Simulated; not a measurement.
Values are calculated unless marked as measured or tabulated.
Species: Pd+. Configuration: [Kr] 4d9. Level of theory: scalar-relativistic Kohn-Sham, LDA (Slater exchange, Perdew-Wang correlation), spin-unpolarised, spherical densities, finite nucleus; Fermi nuclear charge, rms radius 4.5318 fm (a radial shooting solver on a logarithmic mesh with Libxc functionals).

X-ray form factor f0, the Fourier transform of the density (f0(0) = 45):

sin(theta)/lambda (1/angstrom),f0 (electrons)
0.05,44.350
0.1,42.560
0.15,40.018
0.2,37.145
0.25,34.265
0.3,31.571
0.4,27.049
0.5,23.685
0.6,21.207
0.8,17.683
1,14.859
1.25,11.745
1.5,9.275
2,6.446

The run behind this took 0.09 s on one thread (processor not recorded).
